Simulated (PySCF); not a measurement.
B(OCMe2)H3, C₃H₉BO.
SMILES: `[H]B([H])([H])<-O=C(C)C`

The closed-shell ground state was solved at several levels (PySCF, density fitting, gas phase, non-relativistic). One conformer (not necessarily the lowest) at the PBE0-D3(BJ)/def2-SVP geometry, without solvent, vibrations or thermal averaging.

| level | basis functions | HOMO (eV) | LUMO (eV) | gap (eV) | dipole (D) |
| --- | --- | --- | --- | --- | --- |
| B3LYP/pcJ-1 | 225 | -7.43 | -2.15 | 5.28 | 6.47 |
| KT2/pcSseg-1 | 130 | -6.33 | -2.86 | 3.47 | 6.16 |
| PBE0/pcSseg-1 | 130 | -7.60 | -1.89 | 5.71 | 6.49 |

**Question.** What might wB97X-D/def2-SVPD (175 basis functions) give for the same quantities?

**Answer.** HOMO -9.51 eV, LUMO -0.08 eV, gap 9.43 eV, dipole 6.50 D.

**Question.** Over all these levels, which gives the widest orbital gap and which the narrowest?

**Answer.** wB97X-D/def2-SVPD (range-separated hybrid) has the widest, 9.43 eV, and KT2/pcSseg-1 (GGA) the narrowest, 3.47 eV. Functional and basis both differ between the two, so the spread mixes both effects.

**Question.** How far do the dipole and the HOMO energy spread over the levels?

**Answer.** The dipole runs from 6.16 to 6.50 D (mean 6.41 D) and the HOMO from -9.51 to -6.33 eV.

Wall times with 14 atoms in the input: PBE0/pcSseg-1 NMR shielding, 38 s; KT2/pcSseg-1 NMR shielding, 43 s; B3LYP/pcJ-1 indirect spin-spin coupling, 59 s; TDDFT wB97X-D/def2-SVPD, 60 s. They ran on one thread of AMD EPYC. Each time covers all that its run computed. The hosts were shared with other jobs, which can slow a run.
